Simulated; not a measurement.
Es24+, 75 electrons, occupied as [Xe] 4f14 5d7.

Calculated with a radial shooting solver on a logarithmic mesh with Libxc functionals: scalar-relativistic Kohn-Sham, LB94 model potential, spin-polarised, spherical densities, finite nucleus; open shells are filled with parallel spins first (spin-orbit coupling, left out, can overturn this in heavy ions); Fermi nuclear charge, rms radius 5.85 fm (estimated from 0.836 A^(1/3) + 0.57 fm).

Energy parts (eV):
| part | energy |
|---|---|
| kinetic | 1114225.91 |
| electron-nucleus | -2304268.51 |
| Hartree | 290165.62 |
(The LB94 potential has no energy functional, so no total or exchange-correlation energy is given.)

Orbitals (lengths in bohr, moments of r in powers of bohr; r(max) is where P^2 peaks; r(90%) holds 90 % of the orbital's charge):
| orbital | occ. | eigenvalue (eV) | <1/r> | r(max) | <r^2> | r(90%) |
|---|---|---|---|---|---|---|
| 1s up | 1 | -140019.6 | 141.0 | 0.007057 | 0.0002107 | 0.0228 |
| 1s down | 1 | -140019.7 | 141.0 | 0.007057 | 0.0002107 | 0.0228 |
| 2s up | 1 | -27466.92 | 33.30 | 0.04292 | 0.003115 | 0.0801 |
| 2s down | 1 | -27466.63 | 33.30 | 0.04292 | 0.003115 | 0.0801 |
| 2p up | 3 | -22304.53 | 26.60 | 0.03753 | 0.002907 | 0.0797 |
| 2p down | 3 | -22304.28 | 26.60 | 0.03753 | 0.002906 | 0.0797 |
| 3s up | 1 | -7555.508 | 12.18 | 0.1221 | 0.01997 | 0.194 |
| 3s down | 1 | -7555.100 | 12.18 | 0.1222 | 0.01997 | 0.194 |
| 3p up | 3 | -6146.493 | 10.33 | 0.1268 | 0.02208 | 0.206 |
| 3p down | 3 | -6146.120 | 10.33 | 0.1268 | 0.02208 | 0.206 |
| 3d up | 5 | -5058.451 | 9.496 | 0.1040 | 0.01850 | 0.195 |
| 3d down | 5 | -5057.791 | 9.496 | 0.1040 | 0.01850 | 0.195 |
| 4s up | 1 | -2442.567 | 5.344 | 0.2708 | 0.09052 | 0.405 |
| 4s down | 1 | -2441.744 | 5.342 | 0.2708 | 0.09058 | 0.405 |
| 4p up | 3 | -1983.231 | 4.609 | 0.2930 | 0.1075 | 0.443 |
| 4p down | 3 | -1982.653 | 4.607 | 0.2931 | 0.1076 | 0.444 |
| 4d up | 5 | -1568.237 | 4.171 | 0.2952 | 0.1156 | 0.467 |
| 4d down | 5 | -1567.781 | 4.169 | 0.2953 | 0.1157 | 0.467 |
| 4f up | 7 | -1147.699 | 3.851 | 0.2516 | 0.1081 | 0.467 |
| 4f down | 7 | -1147.347 | 3.849 | 0.2516 | 0.1082 | 0.468 |
| 5s up | 1 | -993.7136 | 2.559 | 0.5440 | 0.3502 | 0.785 |
| 5s down | 1 | -993.3311 | 2.566 | 0.5433 | 0.3489 | 0.784 |
| 5p up | 3 | -836.8849 | 2.219 | 0.6037 | 0.4331 | 0.875 |
| 5p down | 3 | -835.6978 | 2.227 | 0.6026 | 0.4314 | 0.874 |
| 5d up | 5 | -683.4769 | 1.955 | 0.6587 | 0.5262 | 0.972 |
| 5d down | 2 | -681.7430 | 1.963 | 0.6573 | 0.5241 | 0.970 |

The highest occupied level is 5d down at -681.74 eV. Spin moment in Bohr magnetons: 3. For comparison, the ionisation energy in NIST's Atomic Spectra Database is 672 eV (theoretical). In exact Kohn-Sham theory the highest level is minus the ionisation energy, but local and semilocal functionals leave it too shallow, through self-interaction and a potential that decays too fast; potentials with the right tail come closer.

Run time: the run behind this needed 0.35 s of wall time on one thread (processor not recorded).
